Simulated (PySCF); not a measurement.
Intended: C$_{2}$H$_{3}$O, charge -1, singlet, geometry from GFN2-xTB (in this run its highest filled SCF level lies above zero, so its values depend strongly on the basis, on diffuse functions most of all), B3LYP/cc-pVDZ in PySCF.

PySCF was given this input:
```python
from pyscf import gto, scf, dft

mol = gto.M(
    atom='''
C     0.127583    0.839095   -0.405871
O     0.013057   -0.004490    0.836683
C     0.012670   -0.632532   -0.405193
H    -0.935522    1.248997   -0.582296
H    -0.913411   -1.197667   -0.639897
H     0.902964   -1.254789   -0.604892
''',
    basis='cc-pvdz',
    charge=-1,
    spin=0,
    verbose=5,
)

mf = dft.RKS(mol)
mf.xc = 'b3lyp'
mf.kernel
print('E =', mf.e_tot)
```

The log (banner, timings and long lists left out):

```
[INPUT] l, kappa, [nprim/nctr], expnt,             c_1 c_2 ...
[INPUT] O
[INPUT] 0    0    [8    /2   ]  11720             0.00071 -0.00016
                                1759              0.00547 -0.001263
                                400.8             0.027837 -0.006267
                                113.7             0.1048 -0.025716
                                37.03             0.283062 -0.070924
                                13.27             0.448719 -0.165411
                                5.025             0.270952 -0.116955
                                1.013             0.015458 0.557368
[INPUT] 0    0    [1    /1   ]  0.3023               1
[INPUT] 1    0    [3    /1   ]  17.7              0.043018
                                3.854             0.228913
                                1.046             0.508728
[INPUT] 1    0    [1    /1   ]  0.2753               1
[INPUT] 2    0    [1    /1   ]  1.185                1
[INPUT] H
[INPUT] 0    0    [3    /1   ]  13.01             0.019685
                                1.962             0.137977
                                0.4446            0.478148
[INPUT] 0    0    [1    /1   ]  0.122                1
[INPUT] 1    0    [1    /1   ]  0.727                1
[INPUT] C
[INPUT] 0    0    [8    /2   ]  6665              0.000692 -0.000146
                                1000              0.005329 -0.001154
                                228               0.027077 -0.005725
                                64.71             0.101718 -0.023312
                                21.06             0.27474 -0.063955
                                7.495             0.448564 -0.149981
                                2.797             0.285074 -0.127262
                                0.5215            0.015204 0.544529
[INPUT] 0    0    [1    /1   ]  0.1596               1
[INPUT] 1    0    [3    /1   ]  9.439             0.038109
                                2.002             0.20948
                                0.5456            0.508557
[INPUT] 1    0    [1    /1   ]  0.1517               1
[INPUT] 2    0    [1    /1   ]  0.55                 1

nuclear repulsion = 67.501181794738
number of shells = 24
number of NR pGTOs = 99
number of NR cGTOs = 57
basis = cc-pvdz
ecp = {}
E = 0
```

Question: Why isn't this the intended calculation, and what should change?

Answer: mf.kernel was named but not called. No SCF is run; the script ends without an error and prints an energy of 0. Mend: mf.kernel().
```diff
 mf.xc = 'b3lyp'
-mf.kernel
-print('E =', mf.e_tot)
+mf.kernel()
+mf.analyze()
```
The mended run converges to -153.11241 Eh.
